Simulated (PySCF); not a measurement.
Isomers of C5H14OSi2, mass 146.058 u with the commonest isotopes. Theory: PBE0-D3(BJ)/def2-SVP geometry optimisation, gas phase (PySCF 2.14.0). One conformer each, none proved a minimum here; rigid rotors.

Question: Order these by out-of-plane moment Σ m c² = (Ia + Ib − Ic)/2, smallest first.
A. `[CH2:1]=[CH:2][CH2:3][Si:4]([CH3:5])([CH3:6])[O:7][SiH3:8]` with C1–C2–C3–Si4 -105°, C2–C3–Si4–C5 -57°, C3–Si4–O7–Si8 -30°
B. `[CH3:1][CH:2]([CH3:3])[O:4][CH:5]1[SiH2:6][CH2:7][SiH2:8]1` with C1–C2–O4–C5 71°, C2–O4–C5–Si6 59°, O4–C5–Si6–C7 145°, C5–Si6–C7–Si8 -22°, Si6–C7–Si8–C5 22°, O4–C5–Si8–C7 -149°
C. `[CH3:1][CH2:2][CH2:3][Si:4]1([O:5][SiH3:6])[CH2:7][CH2:8]1` with C1–C2–C3–Si4 180°, C2–C3–Si4–O5 -179°, C3–Si4–O5–Si6 -175°
D. `[CH3:1][CH2:2][O:3][Si@@H:4]([CH3:5])/[CH:6]=[CH:7]/[SiH3:8]` with C1–C2–O3–Si4 169°, C2–O3–Si4–C5 67°, O3–Si4–C6–C7 -129°
E. `[CH3:1][CH2:2][O:3][Si@H:4]([CH3:5])/[CH:6]=[CH:7]\[SiH3:8]` with C1–C2–O3–Si4 171°, C2–O3–Si4–C5 -165°, O3–Si4–C6–C7 33°

Answer: C (28.96 u·Å²), D (30.01 u·Å²), B (62.66 u·Å²), E (85.41 u·Å²), A (87.93 u·Å²).

Question: Order these by rotational constant A, smallest first.
A. `[CH2:1]=[CH:2][CH2:3][Si:4]([CH3:5])([CH3:6])[O:7][SiH3:8]` with C1–C2–C3–Si4 -105°, C2–C3–Si4–C5 -57°, C3–Si4–O7–Si8 -30°
B. `[CH3:1][CH2:2][CH2:3][Si:4]1([O:5][SiH3:6])[CH2:7][CH2:8]1` with C1–C2–C3–Si4 180°, C2–C3–Si4–O5 -179°, C3–Si4–O5–Si6 -175°
C. `[CH3:1][CH2:2][O:3][Si@@H:4]([CH3:5])/[CH:6]=[CH:7]/[SiH3:8]` with C1–C2–O3–Si4 169°, C2–O3–Si4–C5 67°, O3–Si4–C6–C7 -129°
D. `[CH3:1][CH2:2][O:3][Si@H:4]([CH3:5])/[CH:6]=[CH:7]\[SiH3:8]` with C1–C2–O3–Si4 171°, C2–O3–Si4–C5 -165°, O3–Si4–C6–C7 33°

Answer: D (1335 MHz), A (1414 MHz), B (2632 MHz), C (2724 MHz).

Question: Order these by radius of gyration √(Σ m r²/M), largest first.
A. `[CH2:1]=[CH:2][CH2:3][Si:4]([CH3:5])([CH3:6])[O:7][SiH3:8]` with C1–C2–C3–Si4 -105°, C2–C3–Si4–C5 -57°, C3–Si4–O7–Si8 -30°
B. `[CH3:1][CH2:2][O:3][Si@H:4]([CH3:5])/[CH:6]=[CH:7]\[SiH3:8]` with C1–C2–O3–Si4 171°, C2–O3–Si4–C5 -165°, O3–Si4–C6–C7 33°
C. `[CH3:1][CH2:2][CH2:3][Si:4]1([O:5][SiH3:6])[CH2:7][CH2:8]1` with C1–C2–C3–Si4 180°, C2–C3–Si4–O5 -179°, C3–Si4–O5–Si6 -175°
D. `[CH3:1][CH:2]([CH3:3])[O:4][CH:5]1[SiH2:6][CH2:7][SiH2:8]1` with C1–C2–O4–C5 71°, C2–O4–C5–Si6 59°, O4–C5–Si6–C7 145°, C5–Si6–C7–Si8 -22°, Si6–C7–Si8–C5 22°, O4–C5–Si8–C7 -149°
E. `[CH3:1][CH2:2][O:3][Si@@H:4]([CH3:5])/[CH:6]=[CH:7]/[SiH3:8]` with C1–C2–O3–Si4 169°, C2–O3–Si4–C5 67°, O3–Si4–C6–C7 -129°

Answer: E (2.805 Å), C (2.509 Å), D (2.302 Å), B (2.228 Å), A (2.195 Å).

| SMILES | point group | Ia (u·Å²) | Ib (u·Å²) | Ic (u·Å²) | κ | μa (D) | μb (D) | μc (D) |
| --- | --- | --- | --- | --- | --- | --- | --- | --- |
| CCO[Si@@H](C)/C=C/[SiH3] | C1 | 185.52 | 993.99 | 1119.50 | -0.95 | 0.98 | 1.08 | 0.20 |
| CCC[Si]1(O[SiH3])CC1 | – | 192.03 | 756.34 | 890.45 | -0.90 | 0.71 | 0.18 | 0.04 |
| CC(C)OC1[SiH2]C[SiH2]1 | C1 | 191.55 | 644.98 | 711.22 | -0.92 | 0.06 | 0.99 | 0.73 |
| CCO[Si@H](C)/C=C\[SiH3] | C1 | 378.50 | 432.16 | 639.84 | 0.39 | 0.07 | 0.60 | 0.86 |
| C=CC[Si](C)(C)O[SiH3] | C1 | 357.45 | 433.98 | 615.58 | 0.16 | 1.03 | 0.79 | 0.09 |

Cost: 5 timed runs behind this (PBE0-D3(BJ)/def2-SVP geometry optimisation; inputs of 22 atoms) took 5 to 10 min of wall time each (median 6.8 min), on one thread of Arm Neoverse N1. The hosts were shared with other jobs, which can slow a run.
